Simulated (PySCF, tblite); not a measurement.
One entry of a table of gas-phase calculations, keyed by method. Lists by class give the value and the number of equivalent atoms.

```json
{
 "formula": "C4H8FNSi2",
 "smiles": "N#C[C@@H]1C[SiH2][SiH2][C@H]1F",
 "charge": 0,
 "multiplicity": 1,
 "geometry_level": "GFN2-xTB",
 "atoms_angstrom": [
  ["N", -0.03, 2.542, 1.474],
  ["C", -0.381, 1.795, 0.682],
  ["C", -0.819, 0.838, -0.302],
  ["C", -1.312, -0.445, 0.389],
  ["Si", 0.18, -1.399, 1.135],
  ["Si", 1.706, -0.503, -0.363],
  ["C", 0.345, 0.549, -1.263],
  ["F", -0.159, -0.187, -2.329],
  ["H", -1.644, 1.296, -0.867],
  ["H", -1.809, -1.059, -0.364],
  ["H", -2.063, -0.187, 1.136],
  ["H", -0.107, -2.837, 1.089],
  ["H", 0.351, -1.012, 2.538],
  ["H", 2.695, 0.456, 0.138],
  ["H", 2.33, -1.322, -1.402],
  ["H", 0.709, 1.484, -1.703]
 ],
 "electronic_structure_code": "PySCF",
 "results": {
  "GFN2-xTB geometry": {
   "point_group": "C1",
   "rotational_constants_GHz": [1.578, 1.372, 1.112]
  },
  "wB97X-D/def2-SVPD ground state and vertical TDDFT (core frozen in the response)": {
   "dipole_D": 2.35,
   "homo_eV": -10.08,
   "lumo_eV": 1.12,
   "S1_eV": 6.56,
   "strongest_line_of_8_singlets_eV": 7.73,
   "T1_tda_eV": 5.99,
   "polarisability_au": 100.4,
   "r2_bohr2_about_centre_of_nuclear_charge": 1256.0,
   "singlets_eV_and_f": [
    [6.56, 0.012],
    [6.96, 0.092],
    [7.54, 0.003],
    [7.66, 0.006],
    [7.73, 0.108],
    [7.81, 0.023],
    [7.95, 0.106],
    [7.98, 0.004]
   ],
   "triplets_tda_eV": [5.99, 6.21, 6.49]
  },
  "PBE0/pcSseg-1 ground state and GIAO shieldings, non-relativistic": {
   "shift_vs_computed_TMS_C_by_class_ppm": [
    [123.9, 1],
    [95.2, 1],
    [34.9, 1],
    [15.3, 1]
   ],
   "shift_vs_computed_TMS_H_by_class_ppm": [
    [5.63, 1],
    [4.25, 1],
    [4.16, 1],
    [4.04, 1],
    [4.01, 1],
    [3.58, 1],
    [1.72, 1],
    [1.52, 1]
   ],
   "shielding_other_nuclei_by_class_ppm": [
    ["N", -40.9, 1],
    ["F", 401.5, 1],
    ["Si", 417.0, 1],
    ["Si", 423.9, 1]
   ],
   "charges_hirshfeld_e_by_atom": [-0.22, 0.09, -0.02, -0.15, 0.25, 0.24, -0.02, -0.11, 0.06, 0.05, 0.05, -0.07, -0.07, -0.07, -0.06, 0.04]
  },
  "GFN2-xTB harmonic vibrations, gas phase": {
   "strongest_ir_bands_cm-1_km_per_mol_modes": [
    [597.1, 361.2, 1],
    [609.3, 141.3, 1],
    [769.3, 245.9, 1],
    [2247.6, 444.3, 1],
    [2269.1, 344.6, 1],
    [2404.0, 177.8, 1]
   ],
   "zpe_kcal_per_mol": 66.0
  }
 }
}
```

With B = h/(8π²I), that is 505.379 GHz u Å² over I, the principal moments of inertia are 320.2, 368.3 and 454.6 u Å² (most abundant isotopes); the inertial defect Ic − Ia − Ib is -233.9 u Å² (zero for a rigid planar frame, negative otherwise). The polarisability is 14.88 Å³ as a volume (1 au = 0.148185 Å³), or 1.32 au for each of the 76 electrons. The zero-point energy, half the sum of the 42 harmonic wavenumbers, equals 23100 cm⁻¹ or 276 kJ/mol. A dipole of 2.35 D is allowed in C1, and pure rotational transitions are dipole-allowed. The principal polarisabilities are 95.9, 102.0 and 103.3 au; their mean is the isotropic value.

For the TDDFT job (wB97X-D/def2-SVPD), time: 2.1 min of wall time; peak memory 1.0 GiB. Hardware: one thread of an Arm Neoverse V1 (shared host).

One conformer stands for the species.
